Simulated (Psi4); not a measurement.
C₂H₄AlF₂N (SMILES CC#N.[F][AlH][F]), singlet, geometry from GFN2-xTB (such geometries of metal compounds can be far from the true shape); Psi4 with CAM-B3LYP/6-31G.

Input for Psi4:
```
memory 2 GB

molecule {
0 1
Al    0.47015440   -1.27429151    0.16426893
H     1.48719000   -2.08525352   -0.58516802
F     0.91507937   -0.68384180    1.65405772
F    -1.12970508   -1.67752115   -0.04273338
C    -0.74136541    2.86207870   -0.73313953
C    -0.15037670    1.57009674   -0.72258384
N     0.33818958    0.53400206   -0.73181208
H    -1.79591411    2.77255114   -0.99467980
H    -0.23652745    3.49741961   -1.46086279
H    -0.65199862    3.30227196    0.26032033
}

set {
  basis 6-31g
}

energy('cam-b3lyp')
print_variables()
```

It wrote (shortened):

```
   => Loading Basis Set <=

    Name: 6-31G
    Role: ORBITAL
    Keyword: BASIS

         ---------------------------------------------------------
                                   SCF
               by Justin Turney, Rob Parrish, Andy Simmonett
                          and Daniel G. A. Smith
                              RKS Reference
         ---------------------------------------------------------

  ==> Geometry <==

    Molecular point group: c1
    Full point group: C1

    Geometry (in Angstrom), charge = 0, multiplicity = 1:

       Center              X                  Y                   Z               Mass
    ------------   -----------------  -----------------  -----------------  -----------------
         AL           0.456734378534    -1.171171804688     0.121971417452    26.981538530000
         H            1.473769978534    -1.982133814688    -0.627465532548     1.007825032230
         F            0.901659348534    -0.580722094688     1.611760207452    18.998403162730
         F           -1.143125101466    -1.574401444688    -0.085030892548    18.998403162730
         C           -0.754785431466     2.965198405312    -0.775437042548    12.000000000000
         C           -0.163796721466     1.673216445312    -0.764881352548    12.000000000000
         N            0.324769558534     0.637121765312    -0.774109592548    14.003074004430
         H           -1.809334131466     2.875670845312    -1.036977312548     1.007825032230
         H           -0.249947471466     3.600539315312    -1.503160302548     1.007825032230
         H           -0.665418641466     3.405391665312     0.218022817452     1.007825032230

  Running in c1 symmetry.

  Rotational constants: A =      0.16082  B =      0.05090  C =      0.04408 [cm^-1]
  Rotational constants: A =   4821.38640  B =   1526.07237  C =   1321.52965 [MHz]
  Nuclear repulsion =  269.975723862583664

  Charge       = 0
  Multiplicity = 1
  Electrons    = 54
  Nalpha       = 27
  Nbeta        = 27

  ==> Algorithm <==

  SCF Algorithm Type is DF.
  DIIS enabled.
  MOM disabled.
  Fractional occupation disabled.
  Guess Type is SAD.
  Energy threshold   = 1.00e-06
  Density threshold  = 1.00e-06
  Integral threshold = 1.00e-12

  ==> Primary Basis <==

  Basis Set: 6-31G
    Blend: 6-31G
    Number of shells: 40
    Number of basis functions: 66
    Number of Cartesian functions: 66
    Spherical Harmonics?: false
    Max angular momentum: 1

  ==> DFT Potential <==

   => LibXC <=

    Version 7.1.2
    S. Lehtola, C. Steigemann, M. J. T. Oliveira, and M. A. L. Marques,  SoftwareX 7, 1–5 (2018) (10.1016/j.softx.2017.11.002)

   => Composite Functional: CAM-B3LYP <=

    CAM-B3LYP Hyb-GGA Exchange-Correlation Functional

    T. Yanai, D. P. Tew, and N. C. Handy,  Chem. Phys. Lett. 393, 51 (2004) (10.1016/j.cplett.2004.06.011)

    Deriv               =              1
    GGA                 =           TRUE
    Meta                =          FALSE

    Exchange Hybrid     =           TRUE
    MP2 Hybrid          =          FALSE

   => Exchange Functionals <=

    0.3500         Becke 88 [omega = 0.3300]
    0.4600   Short-range recipe for B88 functional - erf [omega = 0.3300]

   => Exact (HF) Exchange <=

    0.4600            HF,LR [omega = 0.3300]
    0.1900               HF

   => Correlation Functionals <=

    0.1900   Vosko, Wilk & Nusair (VWN5)
    0.8100   Lee, Yang & Parr

   => LibXC Density Thresholds  <==

    XC_HYB_GGA_XC_CAM_B3LYP:  1.00E-14

   => Molecular Quadrature <=

    Radial Scheme          =       TREUTLER
    Pruning Scheme         =           NONE
    Nuclear Scheme         =       TREUTLER

    Blocking Scheme        =         OCTREE
    BS radius alpha        =              1
    Pruning alpha          =              1
    Radial Points          =             75
    Spherical Points       =            302
    Total Points           =         216693
    Total Blocks           =           1665
[...]
  Using in-core AOs.

  ==> MemDFJK: Density-Fitted J/K Matrices <==

    J tasked:                   Yes
    K tasked:                   Yes
    wK tasked:                  Yes
    Omega:                3.300E-01
    Algorithm:                 Core
    Schwarz Cutoff:           1E-12
    Mask sparsity (%):       5.3719
    Fitting Condition:        1E-10

   => Auxiliary Basis Set <=

  Basis Set: (6-31G AUX)
    Blend: CC-PVDZ-JKFIT
    Number of shells: 192
    Number of basis functions: 635
    Number of Cartesian functions: 635
    Spherical Harmonics?: false
    Max angular momentum: 3

  Minimum eigenvalue in the overlap matrix is 1.6865950304E-03.
  Reciprocal condition number of the overlap matrix is 3.6154542528E-04.
    Using symmetric orthogonalization.

  ==> Pre-Iterations <==

  SCF Guess: Superposition of Atomic Densities via on-the-fly atomic UHF (no occupation information).

   -------------------------
    Irrep   Nso     Nmo
   -------------------------
     A         66      66
   -------------------------
    Total      66      66
   -------------------------

  ==> Iterations <==

                           Total Energy        Delta E     RMS |[F,P]|

   @DF-RKS iter SAD:  -574.14782847174649   -5.74148e+02   0.00000e+00
   @DF-RKS iter   1:  -575.11250444946552   -9.64676e-01   1.28817e-02 ADIIS/DIIS
   @DF-RKS iter   2:  -574.90057105510198    2.11933e-01   1.76219e-02 ADIIS/DIIS
   @DF-RKS iter   3:  -575.38686041323638   -4.86289e-01   2.38657e-03 ADIIS/DIIS
   @DF-RKS iter   4:  -575.39687807996575   -1.00177e-02   9.28564e-04 ADIIS/DIIS
   @DF-RKS iter   5:  -575.39832061011464   -1.44253e-03   2.15420e-04 ADIIS/DIIS
   @DF-RKS iter   6:  -575.39840317370215   -8.25636e-05   3.91992e-05 DIIS
   @DF-RKS iter   7:  -575.39840652564931   -3.35195e-06   1.04363e-05 DIIS
   @DF-RKS iter   8:  -575.39840680270561   -2.77056e-07   1.48923e-06 DIIS
   @DF-RKS iter   9:  -575.39840680824193   -5.53632e-09   2.07633e-07 DIIS
  Energy and wave function converged.

  ==> Post-Iterations <==

   Electrons on quadrature grid:
      Ntotal   =   54.0000485225 ; deviation = 4.852e-05

    Orbital Energies [Eh]
    ---------------------

    Doubly Occupied:

[...]
    Virtual:

[...]
    Final Occupation by Irrep:
              A
    DOCC [    27 ]
    NA   [    27 ]
    NB   [    27 ]

  @DF-RKS Final Energy:  -575.39840680824193

   => Energetics <=

    Nuclear Repulsion Energy =            269.9757238625836635
    One-Electron Energy =               -1332.5331351302852454
    Two-Electron Energy =                 530.9340849362148447
    DFT Exchange-Correlation Energy =     -43.7750804767551571
    Empirical Dispersion Energy =           0.0000000000000000
    VV10 Nonlocal Energy =                  0.0000000000000000
    Total Energy =                       -575.3984068082419299

Computation Completed

Properties will be evaluated at   0.000000,   0.000000,   0.000000 [a0]

Properties computed using the SCF density matrix

 Multipole Moments:

 ------------------------------------------------------------------------------------
     Multipole            Electronic (a.u.)      Nuclear  (a.u.)        Total (a.u.)
 ------------------------------------------------------------------------------------

 L = 1.  Multiply by 2.5417464519 to convert [e a0] to [Debye]
 Dipole X            :          0.9000027           -1.3694489           -0.4694462
 Dipole Y            :         -7.4735880           10.5228722            3.0492842
 Dipole Z            :          3.1466183           -4.3162584           -1.1696402
 Magnitude           :                                                    3.2994806

 ------------------------------------------------------------------------------------

  Variable Map:
  ----------------------------------------------------------------------------
[...]
  Array Variable Map:
  ----------------------------------------------------------------------------
[...]
[...]
```
